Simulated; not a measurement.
Values are calculated unless marked as measured or tabulated.
Removal energies from the meitnerium ion Mt3+, [Rn] 5f14 6d5 7s1, by Delta-SCF beside the eigenvalue of the level emptied. Level of theory: scalar-relativistic Kohn-Sham, BLYP, spin-polarised, spherical densities, finite nucleus; Fermi nuclear charge, rms radius of each element as measured or else 0.836 A^(1/3) + 0.57 fm (a radial shooting solver on a logarithmic mesh with Libxc functionals). Open shells are filled with parallel spins first.

removed from    final configuration  Delta-SCF (eV)  -eigenvalue (eV)
7s                    [Rn] 5f14 6d5          40.327            35.679
6d                [Rn] 5f14 6d4 7s1          42.839            36.856
6p            [Hg] 5f14 6p5 6d5 7s1          88.127            80.998
5f                [Rn] 5f13 6d5 7s1          91.907            81.881

Cost: 5 timed runs behind this took 0.74 to 0.78 s of wall time each (median 0.77 s), on one thread (processor not recorded).
